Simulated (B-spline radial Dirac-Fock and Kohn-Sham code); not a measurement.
# Characteristic X-ray lines: No⁷⁷⁺

System: No⁷⁷⁺, configuration [Ar] 3d7.

The run's input, task.json:

```json
{"items": [{
  "Z": 102,
  "q": 77,
  "cfg": [[1, 0, 2], [2, 0, 2], [2, 1, 6], [3, 0, 2], [3, 1, 6], [3, 2, 7]],
  "A": 259,
  "rrms": 5.8989,
  "do": ["binding"]
}]}
```

Command: `python xray_run.py task.json out`

These are calculated numbers from a B-spline atomic structure program; the model is Dirac-Fock energy differences between relaxed states, corrected for Breit and QED terms. A line energy is the difference of two single-hole energies; the list is a selection of electric-dipole transitions between resolved j subshells. Electron correlation is not included.

| line | energy (eV) | wavelength (Å) |
| --- | --- | --- |
| Kβ1 (K-M3) | 144251.2 | 0.085950 |
| Kβ3 (K-M2) | 142597.4 | 0.086947 |
| Kα1 (K-L3) | 127546.6 | 0.097207 |
| Kα2 (K-L2) | 121081.0 | 0.10240 |
| Lβ3 (L1-M3) | 24099.2 | 0.51448 |
| Lβ4 (L1-M2) | 22445.4 | 0.55238 |
| Lη (L2-M1) | 21117.2 | 0.58713 |
| Lℓ (L3-M1) | 14651.6 | 0.84622 |
